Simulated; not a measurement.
The numbers below are computed, except where a source is named.
Species: Hs XIII. Configuration: [Rn] 5f9 7s1 (not the ground configuration). Code: a radial shooting solver on a logarithmic mesh with Libxc functionals. Model: scalar-relativistic Kohn-Sham, AM05, spin-unpolarised, spherical densities, finite nucleus; Fermi nuclear charge, rms radius 5.97 fm (estimated from 0.836 A^(1/3) + 0.57 fm).

Local quantities along the radius. ELF = 1/(1 + alpha^2) is the electron localisation function; alpha = (tau - tau_W)/tau_unif compares the Pauli kinetic energy density with that of the uniform gas; -r V(r) is the screened charge that the Kohn-Sham potential presents (atomic units); s = |grad rho|/(2 (3 pi^2)^(1/3) rho^(4/3)) is the reduced gradient; 4 pi r^2 rho is in e/bohr. tau is taken from the large components.

r (bohr)	ELF	alpha	-r V(r)	s	4 pi r^2 rho
0.0005426	1.000	0.01239	107.6	1.277	27.73
0.0007295	1.000	0.01480	107.4	1.104	38.79
0.0009887	1.000	0.01833	107.2	0.9639	53.72
0.00134	0.999	0.02363	106.9	0.8584	72.68
0.001802	0.999	0.03178	106.5	0.7859	94.77
0.002442	0.998	0.04594	105.9	0.7401	119.7
0.003283	0.995	0.07121	105.2	0.7223	143.1
0.004449	0.985	0.1236	104.3	0.7303	161.1
0.005981	0.947	0.2366	103.1	0.7590	167.0
0.008106	0.796	0.5067	101.6	0.7852	159.2
0.01099	0.482	1.036	99.58	0.7269	145.1
0.01477	0.334	1.411	97.16	0.5069	143.7
0.02002	0.487	1.026	94.07	0.3032	171.0
0.02691	0.715	0.6318	90.34	0.3107	211.6
0.03648	0.722	0.6207	85.71	0.4272	220.6
0.04943	0.446	1.115	80.19	0.4619	187.1
0.06646	0.390	1.252	73.95	0.2403	183.2
0.09007	0.670	0.7023	66.68	0.2409	220.0
0.1211	0.585	0.8416	58.95	0.4135	191.3
0.1641	0.337	1.402	50.57	0.2545	147.3
0.2224	0.665	0.7093	42.15	0.2127	170.1
0.2991	0.593	0.8283	34.55	0.4726	123.6
0.4053	0.314	1.478	27.72	0.3455	68.07
0.5449	0.621	0.7806	22.10	0.2907	64.01
0.7385	0.504	0.9920	17.66	0.4758	42.12
0.9929	0.493	1.014	14.96	0.5942	22.21
1.346	0.435	1.139	13.49	1.032	8.328
1.824	0.180	2.137	12.77	1.800	1.934
2.452	0.225	1.856	12.43	4.134	0.2987
3.323	0.221	1.880	12.24	17.56	0.01169

On this mesh the ELF has minima near r = 0.015, 0.057, 0.16, 0.41, 0.86, 2.1 bohr, which separate the shells, and maxima near 0.031 (0.75), 0.10 (0.69), 0.26 (0.70), 0.54 (0.62), 1.2 (0.52), 2.9 (0.26).

The run behind this needed 0.25 s (wall time) on one thread (processor not recorded).
